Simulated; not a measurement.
Reactions of `CC(O)(F)CF`.

Isolated molecules relaxed with PBE0-D4/def2-TZVP; ΔE leaves out vibrations. CCSD(T)/CBS is the MP2 limit (def2-TZVPP, def2-QZVPP) plus CCSD(T) − MP2 in def2-TZVPP, frozen cores. This one scheme is used for every species, atoms too. DFT in def2-TZVPP. B3LYP here is the variant with VWN-RPA as its local correlation; programs differ in this. No spin–orbit coupling; open shells (•) take unrestricted orbitals. Spin–orbit coupling would lower the free atoms: a little for C, F, O. Elements past krypton have def2 core potentials. Bonds to I, In are less sure, by a few kJ/mol each and by 10 to 20 or more in all where they break to atoms, as the def2 sets lack core-valence functions. Each species was taken in one conformer, which may not be the lowest.

```json
{"reaction": "`CC(O)(F)CF` + `[SiH3]I` → `FC[SiH2]I` + `CC(O)F`", "CCSD(T)/CBS(def2) (kJ/mol)": "8"}
{"reaction": "`CC(O)(F)CF` → 3 C• + 2 F• + 6 H• + O•", "CCSD(T)/CBS(def2) (kJ/mol)": "?"}
{"reaction": "`CC(O)(F)CF` + H–F → `CC(O)(F)F` + `CF`", "CCSD(T)/CBS(def2) (kJ/mol)": "9"}
{"reaction": "`CC(O)(F)CF` + H₂O → `CC(O)(F)CO` + H–F", "CCSD(T)/CBS(def2) (kJ/mol)": "-4"}
{"reaction": "`CC(O)(F)CF` + `NCF` → `FCNCF` + `CC(O)F`", "CCSD(T)/CBS(def2) (kJ/mol)": "22"}
{"reaction": "`CC(O)(F)CF` → `C[C](F)CF`• + `[OH]`•", "CCSD(T)/CBS(def2) (kJ/mol)": "?"}
{"reaction": "`CC(O)(F)CF` + `C=N` → `C=NC(C)(O)F` + `CF`", "CCSD(T)/CBS(def2) (kJ/mol)": "?"}
{"reaction": "`CC(O)(F)CF` + H₂ → `CC(F)CF` + H₂O", "CCSD(T)/CBS(def2) (kJ/mol)": "-52"}
{"reaction": "`CC(O)(F)CF` + `[NH2][InH][OH]` → `C[NH][InH][OH]` + `OC(F)CF`", "CCSD(T)/CBS(def2) (kJ/mol)": "71"}
{"reaction": "`CC(O)(F)CF` + H₂ → `CC(C)(O)F` + H–F", "CCSD(T)/CBS(def2) (kJ/mol)": "-111"}
```

Fill in the missing values. (An estimate is asked.)

The calculation gave: `CC(O)(F)CF` → 3 C• + 2 F• + 6 H• + O•: +4754.9 kJ/mol; `CC(O)(F)CF` → `C[C](F)CF`• + `[OH]`•: +458.8 kJ/mol; `CC(O)(F)CF` + `C=N` → `C=NC(C)(O)F` + `CF`: +11.0 kJ/mol.

Largest T1 diagnostic: 0.016, for `[NH2][InH][OH]`.

Wall times of runs on species here (2 to 13 atoms): PBE0-D4/def2-TZVPP single point (21 runs), 0.05 to 10 s each on 2 to 4 threads, plus one NVIDIA H100 GPU for one of the runs; CCSD(T)/def2-TZVPP single point (21 runs), 0.1 s to 9.5 min each on 2 to 4 threads, plus one NVIDIA H100 GPU for 2 of the runs. They ran on various AMD EPYC, Arm Neoverse and Intel Xeon processors (where recorded). Some hosts and some GPUs were shared with other jobs. The program was a development build.
